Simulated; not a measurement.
The numbers below are computed, except where a source is named.
Task: These are the eigenvalues of the occupied orbitals of an atom or ion with whole-number occupations (eV). Level of theory: Dirac Kohn-Sham, PBEsol, spin-unpolarised, spherical densities, finite nucleus; Fermi nuclear charge, rms radius of each element as measured or else 0.836 A^(1/3) + 0.57 fm (a radial shooting solver on a logarithmic mesh with Libxc functionals).

orbital  eigenvalue
1s1/2     -169236.7
2s1/2     -33664.49
2p1/2     -32727.29
2p3/2     -24341.21
3s1/2     -8925.073
3p1/2     -8473.907
3p3/2     -6467.881
3d3/2     -5759.225
3d5/2     -5396.987
4s1/2     -2504.673
4p1/2     -2287.830
4p3/2     -1727.003
4d3/2     -1387.414
4d5/2     -1292.568
4f5/2     -845.5090
4f7/2     -818.1652
5s1/2     -644.6218
5p1/2     -550.5284
5p3/2     -396.0382
5d3/2     -258.6773
5d5/2     -236.3012
6s1/2     -137.6922
6p1/2     -106.4797
5f5/2      -78.9177
6p3/2      -78.1808
5f7/2      -74.8128
6d3/2      -43.1689

Which element is it, and in what charge state? The configuration may be excited. Open shells, if any, fill j = l - 1/2 first.

Result: Z = 107, bohrium, charge +4: Bh4+ in [Rn] 5f14 6d3. The list shows which subshells hold electrons but not how many an open one holds; the 1s level, -6219.3 hartree, gives Z - s = 111.5 by -(Z - s)^2/2, which with screening and relativity narrows Z to a few neighbours, and the depths of the outer levels then fix element, charge and occupations together.

The run behind this took 0.21 s on one thread (processor not recorded).
